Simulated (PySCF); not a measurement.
Saddle search on CH₅ClOSi, closed shell by partitioned rational-function steps on PBE0-D4/def2-TZVP gradients (PySCF 2.14 with density fitting (its default auxiliary sets; JK sets also for MP2 and CCSD(T))), from this start:

Si1  (-1.136, -0.444, -1.181)
Cl2  (0.585, -1.395, -1.912)
H3  (-0.919, 1.111, -0.717)
O4  (-0.555, 0.467, 0.330)
C5  (0.740, 0.469, 0.908)
H6  (-1.938, -1.602, -0.643)
H7  (1.531, 0.445, 0.140)
H8  (0.844, -0.424, 1.546)
H9  (0.848, 1.372, 1.528)
(Å)

| step | energy less the last (meV) | largest force (eV/Å) | curvature followed (eV/Å²) |
| --- | --- | --- | --- |
| 1 | 15.5 | 0.466 | -10.98 |
| 2 | 2.3 | 0.168 | -12.23 |
| 3 | 0.9 | 0.103 | -12.20 |
| 4 | 0.3 | 0.071 | -12.19 |
| 5 | 0.6 | 0.168 | -12.19 |
| 6 | 0.8 | 0.208 | -12.24 |
| 7 | 0.4 | 0.135 | -12.18 |
| 8 | 0.2 | 0.034 | -12.06 |
| 9 | 0.1 | 0.041 | -12.05 |
| 10 | 0.2 | 0.070 | -12.05 |
| 11 | 0.7 | 0.124 | -12.07 |
| 12 | 0.4 | 0.091 | -12.07 |
| 13 | 0.0 | 0.030 | -12.07 |
| 14 | 0.0 | 0.009 | -12.07 |

The search ended at:

```
atom    x (Å)    y (Å)    z (Å)
 Si1  -1.1179  -0.4460  -1.1750
 Cl2   0.5623  -1.4760  -1.8506
  H3  -0.8804   1.1179  -0.7303
  O4  -0.5551   0.4783   0.3010
  C5   0.7416   0.4767   0.8983
  H6  -1.9449  -1.5664  -0.6168
  H7   1.5235   0.5763   0.1426
  H8   0.8774  -0.4675   1.4286
  H9   0.7935   1.3066   1.6022
```

The PySCF run behind this (9 atoms in its input) took 65 s of wall time on 4 threads of AMD EPYC 9R45. The host was shared, so the time is rough.
